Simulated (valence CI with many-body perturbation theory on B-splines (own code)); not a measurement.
## Sensitivity of CI+MBPT for Lv51+

Calculated by relativistic CI+MBPT: five valence electrons over a frozen Dirac-Fock core [Kr] 4d10 4f14, radial functions for each j: 6 s, 6 p, 5 d, 3 f, 1 g, with the one-electron correlation potential Σ1, the two-electron term Σ2, the three-electron term Σ3, Breit, model QED; selected CI, second order for the rest, scaled by the run's own slope (own B-spline code, finite nucleus).

No measured spectrum was set against this ion. As an estimate, large intervals hold to a few tenths of a per cent, small ones and those within an open d or f shell to about a per cent. The list stops below the first excitations out of the core. The start configuration was taken from a lighter ion of the sequence.

The reference run has the lowest level (5s^2 5p1/2^2 5p3/2) J=3/2 and an ionisation energy of 2273.29 eV. Its largest variational space holds 9997 state functions.

Levels are named by their leading jj configuration (3d3/2^4 stands for four electrons in 3d with j = 3/2), which in mixed levels can hold well under half, so a name can repeat and another be missing.

Changed runs:
A. highest l in the core sums 6 → 7
B. scale of Σ1 1 → 0; scale of Σ2 1 → 0; three-electron term on → off; factor on the speed of light 1 → 10; QED terms on → off
C. Davidson tolerance 2e-05 → 0.0003
D. scale of Σ1 1 → 0 (bad on purpose)

Excitation energies of the reference run in cm⁻¹, and shifts in cm⁻¹:

```
                     Level  Reference       A  C       D
(5s^2 5p1/2^2 5d3/2) J=3/2    1479720     -38  0    -853
(5s^2 5p1/2^2 5d5/2) J=5/2    1979820     -80  0   -2706
(5s^2 5p1/2 5p3/2^2) J=3/2    2724430     -60  0  -10730
(5s^2 5p1/2 5p3/2^2) J=5/2    2760130     -60  0  -10716
(5s^2 5p1/2 5p3/2^2) J=1/2    2813570     -58  0  -10742
    Ionisation energy (eV)    2273.29  -0.033  0   -2.38
```

No effect on these energies: C.

Run B ends with another lowest level, (5s^2 5p1/2 5p3/2^2) J=3/2, and an ionisation energy of 2215.93 eV.

Timing: 5 timed runs behind this needed 75 to 86 s of wall time each (median 77 s), on one thread of Arm Neoverse V1. The hosts were shared, so the times are rough.
